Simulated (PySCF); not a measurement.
## How the electrostatic solvation energy scales with the dielectric constant

System: CH3FMgO (SMILES C[O][Mg][F]), singlet, geometry from GFN2-xTB (such geometries of metal compounds can be far from the true shape). Level: PBE/6-31G in PySCF. Sums are taken with unrounded values, so a last digit can differ.

IEF-PCM at a fixed geometry gives E(solvent) - E(gas) = -21.87 kcal/mol in dimethylsulfoxide (ε = 46.826). Other solvents: tetrahydrofuran (ε = 7.4257), toluene (ε = 2.3741).

Question: Estimate the other solvents by scaling with f(ε) = (ε - 1)/(2ε + 1) (Onsager, for a dipole).

Answer: f = 0.4842 for dimethylsulfoxide; each estimate is -21.87 × f(ε)/0.4842.
| solvent | f(ε) | estimate (kcal/mol) | IEF-PCM run (kcal/mol) |
|---|---|---|---|
| tetrahydrofuran | 0.4054 | -18.31 | -18.14 |
| toluene | 0.2390 | -10.80 | -10.47 |
The scaling leaves out higher multipoles, the cavity's shape and the solute's polarisation. Cavity and dispersion terms are in neither column.
